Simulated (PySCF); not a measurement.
Species: C₇H₁₈AlP.
Numbering: `[CH3:1][CH:2]([CH3:3])[P@+:4]1([AlH3-:5])[CH2:6][C@H:7]([CH3:8])[CH2:9]1` (hydrogens: H10, H11, H12 on C1; H13 on C2; H14, H15, H16 on C3; H17, H18, H19 on Al5; H20, H21 on C6; H22 on C7; H23, H24, H25 on C8; H26, H27 on C9)

Method: PBE0-D3(BJ)/def2-SVP geometry optimisation, gas phase (PySCF 2.14.0); density fitting, grid level 1; the optimiser is geomeTRIC in internal coordinates, started from a GFN2-xTB structure with every atom displaced at random (about 0.01 Å).

Step 9: E = -23412.9185 eV
```
atom  x, y, z in Å  |  force x, y, z in eV/Å
C1     -2.2879   -0.5952    1.3091    0.011  -0.003   0.030
C2     -1.4958   -0.6999    0.0114    0.059  -0.030  -0.005
C3     -2.3646   -0.5043   -1.2255   -0.005  -0.013   0.001
P4     -0.1384    0.5500    0.0172    0.169  -0.040  -0.030
Al5    -0.5508    2.9669    0.0849   -0.097   0.015  -0.008
C6      1.1381    0.0385   -1.2255   -0.076   0.022  -0.011
C7      2.1813   -0.1407   -0.0904    0.037   0.019   0.007
C8      3.0213   -1.3988   -0.1734    0.050  -0.014   0.003
C9      1.2168   -0.0618    1.1235   -0.061   0.041   0.042
H10    -3.0904   -1.3497    1.3297    0.010   0.001  -0.001
H11    -2.7536    0.3979    1.4070   -0.010   0.005   0.002
H12    -1.6540   -0.7552    2.1958   -0.012  -0.006  -0.020
H13    -0.9887   -1.6831   -0.0399   -0.075   0.050   0.005
H14    -3.1597   -1.2668   -1.2566    0.015   0.016  -0.001
H15    -1.7833   -0.5876   -2.1568   -0.005  -0.003   0.003
H16    -2.8442    0.4870   -1.2170   -0.005   0.001  -0.008
H17     1.0203    3.3314    0.0620   -0.009   0.017  -0.012
H18    -1.3309    3.1494    1.4803    0.009  -0.003  -0.020
H19    -1.3892    3.1775   -1.2771    0.044  -0.001   0.049
H20     1.3731    0.7978   -1.9840    0.021  -0.021  -0.010
H21     0.8783   -0.9036   -1.7344   -0.011  -0.012   0.035
H22     2.8440    0.7398   -0.0745   -0.041  -0.011  -0.006
H23     2.3861   -2.2998   -0.1623   -0.005   0.004  -0.005
H24     3.7194   -1.4688    0.6763   -0.019  -0.001  -0.015
H25     3.6157   -1.4185   -1.1007   -0.001   0.006   0.014
H26     1.5059    0.6271    1.9297    0.015  -0.026  -0.006
H27     0.9854   -1.0452    1.5631   -0.008  -0.013  -0.033
```

Step 10: E = -23412.9247 eV
```
atom  x, y, z in Å  |  force x, y, z in eV/Å
C1     -2.2849   -0.5842    1.3104   -0.003   0.003   0.010
C2     -1.4958   -0.6942    0.0109    0.013   0.020  -0.002
C3     -2.3642   -0.4895   -1.2250   -0.006   0.000   0.001
P4     -0.1278    0.5449    0.0150    0.039   0.001  -0.015
Al5    -0.5733    2.9633    0.0855   -0.007  -0.005   0.006
C6      1.1408    0.0231   -1.2268   -0.011   0.018   0.005
C7      2.1866   -0.1461   -0.0908    0.005  -0.032   0.000
C8      3.0369   -1.3982   -0.1725    0.028   0.013   0.001
C9      1.2196   -0.0730    1.1228   -0.007   0.023   0.009
H10    -3.0933   -1.3320    1.3297    0.002  -0.001   0.000
H11    -2.7422    0.4125    1.4129   -0.002   0.000   0.000
H12    -1.6509   -0.7542    2.1945   -0.001  -0.002  -0.003
H13    -1.0053   -1.6834   -0.0417   -0.014   0.007   0.000
H14    -3.1671   -1.2430   -1.2545    0.002   0.003   0.000
H15    -1.7850   -0.5811   -2.1568   -0.001  -0.001   0.000
H16    -2.8334    0.5069   -1.2188    0.000   0.001  -0.003
H17     0.9908    3.3582    0.0608   -0.011   0.013  -0.004
H18    -1.3558    3.1340    1.4791   -0.003  -0.013   0.000
H19    -1.4085    3.1678   -1.2738    0.005  -0.007   0.003
H20     1.3781    0.7713   -1.9953    0.011  -0.022  -0.015
H21     0.8779   -0.9264   -1.7199   -0.010  -0.008   0.024
H22     2.8402    0.7401   -0.0761   -0.021   0.009  -0.004
H23     2.4078   -2.3035   -0.1666   -0.004   0.003  -0.005
H24     3.7307   -1.4649    0.6802   -0.006  -0.001   0.000
H25     3.6361   -1.4110   -1.0964    0.002   0.004   0.004
H26     1.5105    0.6077    1.9345    0.010  -0.021   0.009
H27     0.9856   -1.0611    1.5504   -0.010  -0.005  -0.021
```

Step 11: E = -23412.9371 eV
```
atom  x, y, z in Å  |  force x, y, z in eV/Å
C1     -2.3299   -0.5523    1.3160   -0.025   0.008  -0.021
C2     -1.5506   -0.6951    0.0131   -0.064   0.106   0.006
C3     -2.4120   -0.4520   -1.2211   -0.006   0.017   0.000
P4     -0.1339    0.4879    0.0131   -0.184   0.065   0.010
Al5    -0.5257    2.9264    0.0813    0.141  -0.038   0.025
C6      1.1173   -0.0636   -1.2247    0.098   0.017   0.042
C7      2.1762   -0.1364   -0.0893   -0.023  -0.143  -0.016
C8      3.1549   -1.2919   -0.1727   -0.019   0.051  -0.001
C9      1.1966   -0.1578    1.1172    0.086   0.004  -0.057
H10    -3.1707   -1.2633    1.3345   -0.008  -0.003   0.001
H11    -2.7423    0.4634    1.4260    0.010  -0.008  -0.005
H12    -1.7013   -0.7577    2.1953    0.016   0.004   0.023
H13    -1.1151   -1.7061   -0.0408    0.077  -0.068  -0.007
H14    -3.2487   -1.1669   -1.2472   -0.018  -0.017   0.002
H15    -1.8400   -0.5745   -2.1536    0.006   0.002  -0.005
H16    -2.8356    0.5648   -1.2195    0.009  -0.001   0.007
H17     1.0519    3.2696    0.0550   -0.015   0.025   0.011
H18    -1.3022    3.1357    1.4688   -0.026  -0.030   0.032
H19    -1.3342    3.1644   -1.2797   -0.060  -0.016  -0.068
H20     1.3304    0.6294   -2.0498   -0.004  -0.018  -0.014
H21     0.8712   -1.0563   -1.6348   -0.010  -0.006   0.009
H22     2.7276    0.8154   -0.0695    0.007   0.050  -0.002
H23     2.6244   -2.2581   -0.1771   -0.001   0.002  -0.005
H24     3.8462   -1.2907    0.6835    0.014   0.000   0.024
H25     3.7578   -1.2337   -1.0919    0.009   0.003  -0.011
H26     1.4660    0.4655    1.9799    0.004  -0.010   0.025
H27     0.9761   -1.1820    1.4596   -0.014   0.003  -0.005
```

**Question.** Estimate the geometry and energy of step 12. (The exact step hangs on the optimiser's Hessian estimate; all steps are aligned on step 11, rigid shifts and turns removed.)

**Answer.** E = -23412.9425 eV, largest force 0.227 eV/Å
```
atom  x, y, z in Å  |  force x, y, z in eV/Å
C1     -2.3587   -0.5266    1.3190   -0.026   0.009  -0.029
C2     -1.5866   -0.6924    0.0142   -0.086   0.110   0.010
C3     -2.4436   -0.4246   -1.2185   -0.002   0.019  -0.001
P4     -0.1385    0.4502    0.0109   -0.214   0.074   0.016
Al5    -0.4914    2.8953    0.0794    0.163  -0.039   0.018
C6      1.1061   -0.1236   -1.2216    0.127   0.011   0.039
C7      2.1695   -0.1348   -0.0893   -0.028  -0.147  -0.018
C8      3.2272   -1.2178   -0.1720   -0.046   0.042  -0.001
C9      1.1852   -0.2158    1.1096    0.111  -0.003  -0.064
H10    -3.2202   -1.2122    1.3387   -0.010  -0.003   0.001
H11    -2.7406    0.5009    1.4307    0.014  -0.011  -0.005
H12    -1.7346   -0.7519    2.1964    0.019   0.006   0.028
H13    -1.1834   -1.7162   -0.0402    0.090  -0.080  -0.009
H14    -3.3017   -1.1133   -1.2415   -0.022  -0.020   0.004
H15    -1.8778   -0.5661   -2.1521    0.008   0.002  -0.005
H16    -2.8359    0.6048   -1.2181    0.011  -0.002   0.009
H17     1.0891    3.2242    0.0541   -0.015   0.028   0.019
H18    -1.2695    3.1109    1.4646   -0.029  -0.027   0.034
H19    -1.2901    3.1430   -1.2847   -0.073  -0.014  -0.073
H20     1.3056    0.5295   -2.0817   -0.015  -0.007  -0.011
H21     0.8711   -1.1403   -1.5762   -0.008  -0.007  -0.003
H22     2.6505    0.8545   -0.0664    0.020   0.053  -0.002
H23     2.7655   -2.2186   -0.1844    0.003  -0.001  -0.004
H24     3.9116   -1.1720    0.6882    0.016   0.002   0.027
H25     3.8297   -1.1118   -1.0871    0.009   0.003  -0.013
H26     1.4427    0.3674    2.0032   -0.004   0.001   0.027
H27     0.9729   -1.2588    1.3965   -0.014   0.002   0.006
```

The energy changes by -0.0054 eV. The first-order estimate −F·Δx gives -0.0070 eV and the mean of the old and new forces, exact on a quadratic surface, -0.0041 eV. The step makes an angle of 87° with the force vector and moves no atom by more than 0.147 Å.

What follows is the cost of the whole optimisation. The run took 8.9 min wall on an Arm Neoverse V1 with one thread, on a shared host, and the process peaked at 0.98 GiB of memory.
